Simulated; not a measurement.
Neutral tennessine, 117 electrons, occupied as [Rn] 5f14 6d10 7s2 7p4 7d1 (a chosen configuration; the ground configuration is not known). Method: scalar-relativistic Kohn-Sham, exchange-only r2SCAN, spin-polarised, spherical densities, finite nucleus; open shells are filled with parallel spins first (spin-orbit coupling, left out, can overturn this in heavy ions); meta-GGA in the generalised Kohn-Sham scheme; Fermi nuclear charge, rms radius 6.13 fm (estimated from 0.836 A^(1/3) + 0.57 fm); computed with a radial shooting solver on a logarithmic mesh with Libxc functionals. Some entries of the table are withheld. Estimate them.

orbital,occ.,eigenvalue (hartree),<r> (bohr)
1s up,1,-7992.764,0.008965
1s down,1,-7992.762,0.008965
2s up,1,-1667.460,0.03773
2s down,1,-1667.460,0.03773
2p up,3,-1208.663,0.03920
2p down,3,-1208.662,0.03920
3s up,1,-453.1522,0.09918
3s down,1,-453.1517,0.09918
3p up,3,-331.3290,0.1105
3p down,3,-331.3285,0.1105
3d up,5,-264.1689,0.1026
3d down,5,-264.1685,0.1026
4s up,1,-133.3232,0.2115
4s down,1,-133.3224,0.2115
4p up,3,-93.93805,0.2413
4p down,3,-93.93727,0.2413
4d up,5,-68.33806,0.2498
4d down,5,-68.33720,0.2498
4f up,7,-45.51682,0.2361
4f down,7,-45.51597,0.2361
5s up,1,-36.66106,0.4157
5s down,1,-36.65864,0.4157
5p up,3,-23.50420,0.4858
5p down,3,-23.50236,0.4858
5d up,5,-13.97988,0.5440
5d down,5,-13.97779,0.5439
6s up,1,-7.80260,0.8252
6s down,1,-7.79696,0.8255
5f up,7,-5.35402,0.6252
5f down,7,-5.35110,0.6252
6p up,3,-4.00657,(1)
6p down,3,-4.00403,(2)
6d up,5,-1.31280,1.354
6d down,5,-1.30216,1.340
7s up,1,-1.07703,1.887
7s down,1,-1.02489,1.844
7p up,3,-0.36693,2.717
7p down,1,-0.27839,2.743
7d up,1,(3),8.893

Answer. 
(1) 6p up <r> (bohr): 1.028
(2) 6p down <r> (bohr): 1.028
(3) 7d up eigenvalue (hartree): -0.01626

The run behind this needed 0.27 s of wall time on one thread (processor not recorded).
